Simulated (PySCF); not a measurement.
Unrelated species, one level of theory. Computed with TDDFT wB97X-D/def2-SVPD, vertical, gas phase, core orbitals frozen in the response (PySCF 2.14.0, density-fitted response routines). Geometries: GFN2-xTB; one conformer of each isolated species. Triplets are in the Tamm–Dancoff approximation.

Question: Rank by computed lowest singlet excitation energy, lowest first.
A. `C/N=C\c1ccncc1`
B. `N#C[C@@H]1C[SiH2][SiH2][C@H]1F`
C. `P#CN1C=CC=C1`
D. `N#C[Si@@H]1[SiH2]CC[C@H]1F`
E. `C(=C\C#N)(/C#N)CCC`
F. `N#C[Si@@H]1CCC[Si@@H]1F`
G. `N#C[C@@H]1[SiH2][SiH2]C[C@@H]1F`
H. `C[C@@H]1[SiH2][C@@H](F)[Si@H]1C#N`

Answer: C (3.63 eV), A (4.38 eV), E (5.46 eV), F (5.65 eV), H (5.89 eV), D (6.18 eV), B (6.56 eV), G (6.88 eV).

```
                           SMILES  S1 (eV)  α (au)  first f ≥ 0.01 (nm)  f (S1)  gap (eV)  HOMO (eV)    S1 mainly
                       P#Cn1cccc1     3.63    93.2                  281   0.000      8.80      -8.46    H→L (92%)
                   C/N=C\c1ccncc1     4.38    93.6                  229   0.002      9.23      -9.09    H→L (82%)
                 CCC/C(C#N)=C\C#N     5.46    94.2                  227   0.476      9.10     -10.23    H→L (95%)
          N#C[Si@@H]1CCC[Si@@H]1F     5.65    98.4                  219   0.021     10.29      -9.98    H→L (94%)
C[C@@H]1[SiH2][C@@H](F)[Si@H]1C#N     5.89    99.8                  210   0.020     10.45      -9.99    H→L (70%)
       N#C[Si@@H]1[SiH2]CC[C@H]1F     6.18   101.6                  188   0.006     10.81     -10.02  H→L+1 (65%)
   N#C[C@@H]1C[SiH2][SiH2][C@H]1F     6.56   100.4                  189   0.012     11.20     -10.08    H→L (82%)
  N#C[C@@H]1[SiH2][SiH2]C[C@@H]1F     6.88   102.2                  180   0.089     11.16     -10.11    H→L (75%)
```

H and L stand for HOMO and LUMO.

Mean S1 by what the SMILES shows (count): a double or triple bond but no aromatic ring 6.10 eV (6); an aromatic ring 4.00 eV (2).

- `P#Cn1cccc1`: Löwdin shares by element: HOMO phosphorus 35%, carbon 33% or more, nitrogen 16% (atoms not listed hold the other 16%); LUMO (one of a set within 0.03 eV) phosphorus 55%, carbon 33% or more, nitrogen 6%.
- `C/N=C\c1ccncc1`: Löwdin shares by element: HOMO nitrogen 54%, carbon 20% or more (atoms not listed hold the other 26%); LUMO nitrogen 30%, carbon 29% or more (atoms not listed hold the other 41%).
- `CCC/C(C#N)=C\C#N`: Löwdin shares by element: HOMO carbon 42% or more, nitrogen 29% (atoms not listed hold the other 30%); LUMO carbon 46% or more, nitrogen 25% (atoms not listed hold the other 29%).
- `N#C[Si@@H]1CCC[Si@@H]1F`: Löwdin shares by element: HOMO silicon 42%, carbon 25% or more (atoms not listed hold the other 33%); LUMO silicon 53%, carbon 8% or more, hydrogen 6% or more (atoms not listed hold the other 32%).
- `C[C@@H]1[SiH2][C@@H](F)[Si@H]1C#N`: Löwdin shares by element: HOMO carbon 32% or more, silicon 27%, fluorine 22% (atoms not listed hold the other 19%); LUMO carbon 25% or more, silicon 20% or more, nitrogen 12% (atoms not listed hold the other 43%).
- `N#C[Si@@H]1[SiH2]CC[C@H]1F`: Löwdin shares by element: HOMO silicon 40%, carbon 17% or more, fluorine 10% (atoms not listed hold the other 34%); LUMO silicon 42%, carbon 16% or more, nitrogen 14% (atoms not listed hold the other 28%).
- `N#C[C@@H]1C[SiH2][SiH2][C@H]1F`: Löwdin shares by element: HOMO silicon 49%, carbon 24% or more (atoms not listed hold the other 26%); LUMO silicon 42%, nitrogen 9%, carbon 8% or more (atoms not listed hold the other 41%).
- `N#C[C@@H]1[SiH2][SiH2]C[C@@H]1F`: Löwdin shares by element: HOMO silicon 44%, nitrogen 15%, carbon 12% or more (atoms not listed hold the other 30%); LUMO silicon 50%, carbon 15% or more (atoms not listed hold the other 34%).

Time and hardware: 8 timed runs behind this (TDDFT wB97X-D/def2-SVPD; inputs of 11 to 17 atoms) took 20 s to 2.1 min of wall time each (median 79 s), on one thread of various Arm Neoverse and Intel Xeon processors (where recorded). Some hosts were shared, so the times are rough.
